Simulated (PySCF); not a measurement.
Identify the unknown among the candidates.

All candidates are C7H12.

| technique | computed result |
| --- | --- |
| Triplet | lowest triplet excitation (Tamm–Dancoff): 5.53 eV [TDA CAM-B3LYP/def2-SVPD] |
| 13C NMR | chemical shifts (computed TMS as zero) by class: 88.8 (1 C), 75.7 (1 C), 41.0 (1 C), 28.4 (1 C), 23.9 (2 C), 18.4 (1 C) ppm [GIAO PBE0/pcSseg-1] |
| 1H NMR | chemical shifts (computed TMS as zero) by class: 2.41 (2 H), 2.11 (1 H), 1.36 (1 H), 1.26 (2 H), 0.95 (6 H) ppm [GIAO PBE0/pcSseg-1] |
| Rotational structure | rotational constants A, B, C: 4.312, 1.450, 1.431 GHz [GFN2-xTB] |
| Couplings | largest of the computed one-bond spin–spin couplings (means over like bonds): 13C–1H +261.0, 13C–13C +195.9, 13C–1H +136.7 (×2), 13C–1H +136.2, 13C–1H +134.1 (×2), 13C–1H +130.9 (×6), 13C–13C +72.4, 13C–13C +35.3 Hz [B3LYP/pcJ-1, spin–dipole term left out] |
| Polarisability | 81.6 au [CAM-B3LYP/def2-SVPD] |

Electronic properties: PySCF, gas phase, density fitting. Levels stand in brackets. Isolated species at its GFN2-xTB geometry (one conformer only). NMR classes are plain means over equivalent atoms (diastereotopic ones count apart unless rotation or inversion swaps them), as if these changed places fast.

Question: Which candidate is it?
A. `C=C=CC(C)(C)C`
B. `C#CC(CC)CC`
C. `C=C=CCCCC`
D. `C#CCCC(C)C`
E. `C=CC(=C)C(C)C`

Answer: D. It is `C#CCCC(C)C`. Numbering: `[CH:1]#[C:2][CH2:3][CH2:4][CH:5]([CH3:6])[CH3:7]`. Its formula, C7H12, gives 2 degrees of unsaturation: 0 rings and 2 π bonds in the structure found. 7 carbons fall into 6 classes; from least to most shielded: alkyne carbon [C2] (88.8 ppm), terminal alkyne carbon [C1] (75.7 ppm), chain CH2 carbon [C4] (41.0 ppm), sp3 CH carbon [C5] (28.4 ppm), methyl carbon [C6/C7] (23.9 ppm, 2 C, up to 5.0 ppm apart in this geometry), propargylic carbon [C3] (18.4 ppm). Hydrogen classes from least to most shielded: 2 H on a propargylic carbon, C3 (2.41 ppm), 1 H on an sp3 CH carbon, C5 (2.11 ppm), 1 H on a terminal alkyne carbon, C1 (1.36 ppm), 2 H on a chain CH2 carbon, C4 (1.26 ppm, a mean of values up to 0.7 ppm apart in this geometry), 6 H on 2 methyl carbons, C6/C7 (0.95 ppm, a mean of values up to 1.1 ppm apart in this geometry). The couplings run between: +261.0 Hz, terminal alkyne carbon [C1] and its hydrogen; +195.9 Hz, terminal alkyne carbon [C1] and alkyne carbon [C2]; +136.7 Hz, propargylic carbon [C3] and its hydrogen (with 1 like pair); +136.2 Hz, sp3 CH carbon [C5] and its hydrogen; +134.1 Hz, chain CH2 carbon [C4] and its hydrogen (with 1 like pair); +130.9 Hz, methyl carbon [C6] and its hydrogen (with 5 like pairs); +72.4 Hz, alkyne carbon [C2] and propargylic carbon [C3]; +35.3 Hz, chain CH2 carbon [C4] and sp3 CH carbon [C5]. The optimised geometry has point group C1 and is an asymmetric top.

The others, at the same levels:
- `C=C=CC(C)(C)C` fails: it has 5 carbon classes against 6; its computed 13C shifts are 218.2 (1 C), 107.9 (1 C), 80.4 (1 C), 33.8 (1 C), 31.8 (3 C) ppm, 1H shifts are 5.40 (1 H), 4.98 (2 H), 1.09 (9 H) ppm and smallest rotational constant is 1.610 GHz (against 1.431 GHz).
- `C=CC(=C)C(C)C` fails: its computed 13C shifts are 162.0 (1 C), 147.7 (1 C), 121.4 (1 C), 118.1 (1 C), 31.0 (1 C), 24.8 (2 C) ppm, 1H shifts are 6.65 (1 H), 5.54 (1 H), 5.43 (1 H), 5.34 (1 H), 5.31 (1 H), 2.58 (1 H), 1.17 (6 H) ppm and rotational constant A is 3.556 GHz (against 4.312 GHz).
- `C#CC(CC)CC` fails: it has 5 carbon classes against 6; its computed 13C shifts are 93.1 (1 C), 77.3 (1 C), 38.8 (1 C), 34.6 (2 C), 15.4 (2 C) ppm, 1H shifts are 1.90 (1 H), 1.55 (1 H), 1.44 (2 H), 1.40 (2 H), 1.24 (6 H) ppm and rotational constant A is 3.465 GHz (against 4.312 GHz).
- `C=C=CCCCC` fails: it has 7 carbon classes against 6; its computed 13C shifts are 220.4 (1 C), 96.8 (1 C), 77.3 (1 C), 39.3 (1 C), 36.9 (1 C), 28.6 (1 C), 17.3 (1 C) ppm, 1H shifts are 5.33 (1 H), 4.85 (2 H), 2.06 (2 H), 1.33 (2 H), 1.29 (2 H), 1.07 (3 H) ppm and rotational constant A is 9.579 GHz (against 4.312 GHz).

Each candidate is one conformer, not necessarily the lowest. The conformers computed, where there is a choice (atom-mapped SMILES and torsion angles):
- `[CH:1]#[C:2][CH2:3][CH2:4][CH:5]([CH3:6])[CH3:7]`: C2–C3–C4–C5 59°, C3–C4–C5–C6 -173°
- `[CH2:1]=[C:2]=[CH:3][C:4]([CH3:5])([CH3:6])[CH3:7]`: C2–C3–C4–C5 -120°
- `[CH2:1]=[CH:2][C:3](=[CH2:4])[CH:5]([CH3:6])[CH3:7]`: C1–C2–C3–C4 178°, C2–C3–C5–C6 -155°
- `[CH:1]#[C:2][CH:3]([CH2:4][CH3:5])[CH2:6][CH3:7]`: C2–C3–C4–C5 63°, C2–C3–C6–C7 -63°
- `[CH2:1]=[C:2]=[CH:3][CH2:4][CH2:5][CH2:6][CH3:7]`: C2–C3–C4–C5 -117°, C3–C4–C5–C6 -179°, C4–C5–C6–C7 180°

Run times: 8 timed runs behind this (inputs of 19 atoms) needed 20 to 84 s of wall time each (median 45 s), on one thread of Arm Neoverse N1 or Arm Neoverse V1 (where recorded). Of these: PBE0/pcSseg-1 NMR shielding (5 runs), 20 to 61 s each; TDDFT CAM-B3LYP/def2-SVPD, 51 s; B3LYP/pcJ-1 indirect spin-spin coupling, 84 s. This isn't a like-for-like benchmark. Some hosts were shared, so the times are rough.
